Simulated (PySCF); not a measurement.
PySCF input file for C2H7ClSi3, SMILES Cl[Si@@H]1C=C[SiH2][SiH2]1, PBE/def2-TZVP. Geometry optimised at B3LYP-D3(BJ)/def2-SVP. The structure was generated by enumeration; whether it is a known compound was not checked.

```python
import numpy as np
from pyscf import gto, scf, dft, lo
from pyscf.data import radii
from pyscf.prop.polarizability import rks as pol

mol = gto.M(
    atom='''
    Cl    2.39375435    0.44277080   -1.03129937
    Si    1.05050337   -0.00468257    0.51295129
    C     0.24875279   -1.67021029    0.16141021
    C    -1.07943733   -1.80303197   -0.04552782
    Si   -2.29019221   -0.34486637   -0.00478346
    Si   -0.81962434    1.42149765    0.50561687
    H     1.84803260   -0.05135432    1.77031453
    H     0.88719263   -2.56398230    0.10984433
    H    -1.47727251   -2.80758457   -0.25222936
    H    -2.98493443   -0.21257617   -1.32009696
    H    -3.33203959   -0.57140468    1.04143387
    H    -0.73204602    2.47531327   -0.54310839
    H    -1.08826480    2.03665693    1.83765099
    ''',
    basis='def2-TZVP',
    charge=0,
    spin=0,
    max_memory=1600,
    verbose=4,
)
mf = dft.RKS(mol, xc='pbe').density_fit(auxbasis='def2-universal-jkfit')
mf.grids.level = 3
mf.conv_tol = 1e-10
mf.max_cycle = 100
mf.kernel()
mf.analyze()

# [left out here: the lines that compute and print the populations, bond orders and multipoles]
```

It prints:

```
[...]
MO #237 energy= 6.096897869338     occ= 0
MO #238 energy= 6.13049794177176   occ= 0
MO #239 energy= 6.1726737253323    occ= 0
MO #240 energy= 6.24934918105017   occ= 0
MO #241 energy= 6.28517170099169   occ= 0
MO #242 energy= 6.33785540425539   occ= 0
MO #243 energy= 6.46606571239197   occ= 0
MO #244 energy= 10.3226608662761   occ= 0
MO #245 energy= 10.5690286320918   occ= 0
MO #246 energy= 10.5850349656968   occ= 0
MO #247 energy= 10.6172040899991   occ= 0
MO #248 energy= 10.8939972942468   occ= 0
MO #249 energy= 11.1843793446317   occ= 0
MO #250 energy= 21.700899037748    occ= 0
MO #251 energy= 22.2387029455122   occ= 0
MO #252 energy= 24.7885387498666   occ= 0
 ** Mulliken pop on meta-lowdin orthogonal AOs  **
 ** Mulliken pop  **
pop of  0 Cl 1s           1.99999
pop of  0 Cl 2s           1.99963
pop of  0 Cl 3s           1.87104
pop of  0 Cl 4s           0.00133
pop of  0 Cl 5s           0.00021
pop of  0 Cl 2px          1.99988
pop of  0 Cl 2py          1.99989
pop of  0 Cl 2pz          1.99988
pop of  0 Cl 3px          1.76931
pop of  0 Cl 3py          1.90992
pop of  0 Cl 3pz          1.71512
pop of  0 Cl 4px          0.00210
pop of  0 Cl 4py          0.00182
pop of  0 Cl 4pz          0.00187
pop of  0 Cl 5px          0.00022
pop of  0 Cl 5py          0.00015
pop of  0 Cl 5pz          0.00027
pop of  0 Cl 6px          0.00014
pop of  0 Cl 6py          0.00015
pop of  0 Cl 6pz          0.00011
pop of  0 Cl 3dxy         0.00197
pop of  0 Cl 3dyz         0.00242
pop of  0 Cl 3dz^2        0.00331
pop of  0 Cl 3dxz         0.00726
pop of  0 Cl 3dx2-y2      0.00211
pop of  0 Cl 4dxy         0.00012
pop of  0 Cl 4dyz         0.00024
pop of  0 Cl 4dz^2        0.00027
pop of  0 Cl 4dxz         0.00036
pop of  0 Cl 4dx2-y2      0.00022
pop of  0 Cl 4f-3         0.00007
pop of  0 Cl 4f-2         0.00025
pop of  0 Cl 4f-1         0.00010
pop of  0 Cl 4f+0         0.00015
pop of  0 Cl 4f+1         0.00047
pop of  0 Cl 4f+2         0.00032
pop of  0 Cl 4f+3         0.00007
pop of  1 Si 1s           1.99998
pop of  1 Si 2s           1.99958
pop of  1 Si 3s           1.10014
pop of  1 Si 4s           0.00440
pop of  1 Si 5s           0.00027
pop of  1 Si 2px          1.99979
pop of  1 Si 2py          1.99980
pop of  1 Si 2pz          1.99978
pop of  1 Si 3px          0.76419
pop of  1 Si 3py          0.78696
pop of  1 Si 3pz          0.72508
pop of  1 Si 4px          0.00909
pop of  1 Si 4py          0.00740
pop of  1 Si 4pz          0.00975
pop of  1 Si 5px          0.00039
pop of  1 Si 5py          0.00079
pop of  1 Si 5pz          0.00043
pop of  1 Si 6px          0.00007
pop of  1 Si 6py          0.00010
pop of  1 Si 6pz          0.00006
pop of  1 Si 3dxy         0.00902
pop of  1 Si 3dyz         0.00668
pop of  1 Si 3dz^2        0.01113
pop of  1 Si 3dxz         0.00734
pop of  1 Si 3dx2-y2      0.00464
pop of  1 Si 4dxy         0.00171
pop of  1 Si 4dyz         0.00049
pop of  1 Si 4dz^2        0.00131
pop of  1 Si 4dxz         0.00336
pop of  1 Si 4dx2-y2      0.00182
pop of  1 Si 4f-3         0.00047
pop of  1 Si 4f-2         0.00049
pop of  1 Si 4f-1         0.00012
pop of  1 Si 4f+0         0.00045
pop of  1 Si 4f+1         0.00152
pop of  1 Si 4f+2         0.00034
pop of  1 Si 4f+3         0.00063
pop of  2 C 1s            1.99986
pop of  2 C 2s            1.07790
pop of  2 C 3s            0.00281
pop of  2 C 4s            0.00147
pop of  2 C 5s            0.00016
pop of  2 C 2px           1.08939
pop of  2 C 2py           1.15436
pop of  2 C 2pz           0.97231
pop of  2 C 3px           0.00314
pop of  2 C 3py           0.00228
pop of  2 C 3pz           0.00289
pop of  2 C 4px           0.00124
pop of  2 C 4py           0.00042
pop of  2 C 4pz           0.00049
pop of  2 C 3dxy          0.00071
pop of  2 C 3dyz          0.00055
pop of  2 C 3dz^2         0.00198
pop of  2 C 3dxz          0.00071
pop of  2 C 3dx2-y2       0.00134
pop of  2 C 4dxy          0.00053
pop of  2 C 4dyz          0.00025
pop of  2 C 4dz^2         0.00024
pop of  2 C 4dxz          0.00012
pop of  2 C 4dx2-y2       0.00035
pop of  2 C 4f-3          0.00014
pop of  2 C 4f-2          0.00010
pop of  2 C 4f-1          0.00041
pop of  2 C 4f+0          0.00031
pop of  2 C 4f+1          0.00041
pop of  2 C 4f+2          0.00011
pop of  2 C 4f+3          0.00094
pop of  3 C 1s            1.99986
pop of  3 C 2s            1.07634
pop of  3 C 3s            0.00263
pop of  3 C 4s            0.00127
pop of  3 C 5s            0.00013
pop of  3 C 2px           1.10037
pop of  3 C 2py           1.14255
pop of  3 C 2pz           0.94956
pop of  3 C 3px           0.00298
pop of  3 C 3py           0.00212
pop of  3 C 3pz           0.00262
pop of  3 C 4px           0.00122
pop of  3 C 4py           0.00032
pop of  3 C 4pz           0.00045
pop of  3 C 3dxy          0.00094
pop of  3 C 3dyz          0.00034
pop of  3 C 3dz^2         0.00196
pop of  3 C 3dxz          0.00048
pop of  3 C 3dx2-y2       0.00090
pop of  3 C 4dxy          0.00039
pop of  3 C 4dyz          0.00016
pop of  3 C 4dz^2         0.00018
pop of  3 C 4dxz          0.00012
pop of  3 C 4dx2-y2       0.00043
pop of  3 C 4f-3          0.00027
pop of  3 C 4f-2          0.00006
pop of  3 C 4f-1          0.00037
pop of  3 C 4f+0          0.00029
pop of  3 C 4f+1          0.00041
pop of  3 C 4f+2          0.00012
pop of  3 C 4f+3          0.00077
pop of  4 Si 1s           1.99998
pop of  4 Si 2s           1.99956
pop of  4 Si 3s           1.11078
pop of  4 Si 4s           0.00274
pop of  4 Si 5s           0.00026
pop of  4 Si 2px          1.99978
pop of  4 Si 2py          1.99978
pop of  4 Si 2pz          1.99978
pop of  4 Si 3px          0.83026
pop of  4 Si 3py          0.79324
pop of  4 Si 3pz          0.88046
pop of  4 Si 4px          0.00690
pop of  4 Si 4py          0.00604
pop of  4 Si 4pz          0.00687
pop of  4 Si 5px          0.00051
pop of  4 Si 5py          0.00058
pop of  4 Si 5pz          0.00035
pop of  4 Si 6px          0.00009
pop of  4 Si 6py          0.00007
pop of  4 Si 6pz          0.00007
pop of  4 Si 3dxy         0.00657
pop of  4 Si 3dyz         0.00255
pop of  4 Si 3dz^2        0.00549
pop of  4 Si 3dxz         0.00752
pop of  4 Si 3dx2-y2      0.00192
pop of  4 Si 4dxy         0.00119
pop of  4 Si 4dyz         0.00035
pop of  4 Si 4dz^2        0.00099
pop of  4 Si 4dxz         0.00258
pop of  4 Si 4dx2-y2      0.00152
pop of  4 Si 4f-3         0.00010
pop of  4 Si 4f-2         0.00019
pop of  4 Si 4f-1         0.00007
pop of  4 Si 4f+0         0.00027
pop of  4 Si 4f+1         0.00098
pop of  4 Si 4f+2         0.00031
pop of  4 Si 4f+3         0.00060
pop of  5 Si 1s           1.99998
pop of  5 Si 2s           1.99956
pop of  5 Si 3s           1.15207
pop of  5 Si 4s           0.00222
pop of  5 Si 5s           0.00025
pop of  5 Si 2px          1.99978
pop of  5 Si 2py          1.99978
pop of  5 Si 2pz          1.99978
pop of  5 Si 3px          0.93991
pop of  5 Si 3py          0.91422
pop of  5 Si 3pz          0.89352
pop of  5 Si 4px          0.00525
pop of  5 Si 4py          0.00662
pop of  5 Si 4pz          0.00661
pop of  5 Si 5px          0.00026
pop of  5 Si 5py          0.00026
pop of  5 Si 5pz          0.00030
pop of  5 Si 6px          0.00004
pop of  5 Si 6py          0.00005
pop of  5 Si 6pz          0.00007
pop of  5 Si 3dxy         0.00707
pop of  5 Si 3dyz         0.00445
pop of  5 Si 3dz^2        0.00717
pop of  5 Si 3dxz         0.00112
pop of  5 Si 3dx2-y2      0.00134
pop of  5 Si 4dxy         0.00065
pop of  5 Si 4dyz         0.00298
pop of  5 Si 4dz^2        0.00087
pop of  5 Si 4dxz         0.00052
pop of  5 Si 4dx2-y2      0.00107
pop of  5 Si 4f-3         0.00062
pop of  5 Si 4f-2         0.00023
pop of  5 Si 4f-1         0.00109
pop of  5 Si 4f+0         0.00033
pop of  5 Si 4f+1         0.00019
pop of  5 Si 4f+2         0.00032
pop of  5 Si 4f+3         0.00014
pop of  6 H 1s            1.06473
pop of  6 H 2s            0.00389
pop of  6 H 3s            0.00093
pop of  6 H 2px           0.00128
pop of  6 H 2py           0.00009
pop of  6 H 2pz           0.00227
pop of  7 H 1s            0.86126
pop of  7 H 2s            0.00486
pop of  7 H 3s            0.00276
pop of  7 H 2px           0.00027
pop of  7 H 2py           0.00048
pop of  7 H 2pz           0.00016
pop of  8 H 1s            0.86316
pop of  8 H 2s            0.00470
pop of  8 H 3s            0.00272
pop of  8 H 2px           0.00017
pop of  8 H 2py           0.00057
pop of  8 H 2pz           0.00017
pop of  9 H 1s            1.05676
pop of  9 H 2s            0.00326
pop of  9 H 3s            0.00059
pop of  9 H 2px           0.00061
pop of  9 H 2py           0.00007
pop of  9 H 2pz           0.00238
pop of  10 H 1s           1.05721
pop of  10 H 2s           0.00318
pop of  10 H 3s           0.00058
pop of  10 H 2px          0.00140
pop of  10 H 2py          0.00016
pop of  10 H 2pz          0.00149
pop of  11 H 1s           1.02823
pop of  11 H 2s           0.00351
pop of  11 H 3s           0.00033
pop of  11 H 2px          0.00004
pop of  11 H 2py          0.00133
pop of  11 H 2pz          0.00138
pop of  12 H 1s           1.03384
pop of  12 H 2s           0.00323
pop of  12 H 3s           0.00035
pop of  12 H 2px          0.00011
pop of  12 H 2py          0.00049
pop of  12 H 2pz          0.00212
 [note: PySCF takes these on meta-Lowdin orbitals]
 ** Mulliken atomic charges  **
charge of    0Cl =     -0.29275
charge of    1Si =      0.54045
charge of    2C =     -0.31795
charge of    3C =     -0.29061
charge of    4Si =      0.32868
charge of    5Si =      0.04930
charge of    6H =     -0.07319
charge of    7H =      0.13022
charge of    8H =      0.12850
charge of    9H =     -0.06367
charge of   10H =     -0.06402
charge of   11H =     -0.03482
charge of   12H =     -0.04014
Dipole moment(X, Y, Z, Debye): -1.15361, -0.95688,  0.74709
Mulliken charges [-0.2362  0.3214 -0.2021 -0.182   0.1252 -0.0326 -0.0151  0.1193  0.1188
 -0.011  -0.0127  0.0066  0.0004] spin [0. 0. 0. 0. 0. 0. 0. 0. 0. 0. 0. 0. 0.]
lowdin charges [ 0.1978 -0.0934 -0.2848 -0.2777  0.1789  0.0771 -0.0209  0.1415  0.1402
 -0.0172 -0.0169 -0.0109 -0.0136] spin [0. 0. 0. 0. 0. 0. 0. 0. 0. 0. 0. 0. 0.]
meta_lowdin charges [-0.2927  0.5405 -0.3179 -0.2906  0.3287  0.0493 -0.0732  0.1302  0.1285
 -0.0637 -0.064  -0.0348 -0.0401] spin [0. 0. 0. 0. 0. 0. 0. 0. 0. 0. 0. 0. 0.]
IAO charges [-0.3124  0.6394 -0.3987 -0.3694  0.4312  0.0962 -0.1001  0.1596  0.1576
 -0.0895 -0.0898 -0.059  -0.0651] spin [0. 0. 0. 0. 0. 0. 0. 0. 0. 0. 0. 0. 0.]
bond order Cl1-Si2: Mayer 1.131, Wiberg (Lowdin) 1.765
bond order Si2-C3: Mayer 0.979, Wiberg (Lowdin) 1.122
bond order Si2-C4: Mayer 0.084, Wiberg (Lowdin) 0.262
bond order C3-C4: Mayer 1.860, Wiberg (Lowdin) 2.081
bond order Si2-Si5: Mayer 0.035, Wiberg (Lowdin) 0.167
bond order C3-Si5: Mayer 0.074, Wiberg (Lowdin) 0.252
bond order C4-Si5: Mayer 0.982, Wiberg (Lowdin) 1.125
bond order Si2-Si6: Mayer 0.937, Wiberg (Lowdin) 1.061
bond order C3-Si6: Mayer 0.020, Wiberg (Lowdin) 0.111
bond order C4-Si6: Mayer 0.017, Wiberg (Lowdin) 0.114
bond order Si5-Si6: Mayer 0.962, Wiberg (Lowdin) 1.089
bond order Si2-H7: Mayer 0.903, Wiberg (Lowdin) 0.901
bond order C3-H8: Mayer 0.913, Wiberg (Lowdin) 0.834
bond order C4-H8: Mayer 0.002, Wiberg (Lowdin) 0.114
bond order C3-H9: Mayer 0.003, Wiberg (Lowdin) 0.115
bond order C4-H9: Mayer 0.914, Wiberg (Lowdin) 0.836
bond order Si5-H10: Mayer 0.923, Wiberg (Lowdin) 0.917
bond order Si5-H11: Mayer 0.921, Wiberg (Lowdin) 0.915
bond order Si6-H12: Mayer 0.927, Wiberg (Lowdin) 0.928
bond order Si6-H13: Mayer 0.923, Wiberg (Lowdin) 0.926
dipole / D [-1.1536 -0.9569  0.7471] traceless quadrupole (Buckingham) / D A [[-3.9115 -0.8885  2.6182]
 [-0.8885  5.4939  0.8691]
 [ 2.6182  0.8691 -1.5824]]
ESP charges [-0.1504  0.1915 -0.2068 -0.1641  0.2117 -0.0124 -0.023   0.1432  0.1264
 -0.0526 -0.0576 -0.0014 -0.0044]
Isotropic polarizability 120.475166401
Polarizability anisotropy 46.2355416982
 [note: both in bohr^3; PySCF takes this anisotropy from the diagonal elements only, so it depends on the axes; the off-diagonal elements are not zero here, and the full anisotropy is slightly larger]
```

The run converged.

Cost: roughly 110 core-seconds.
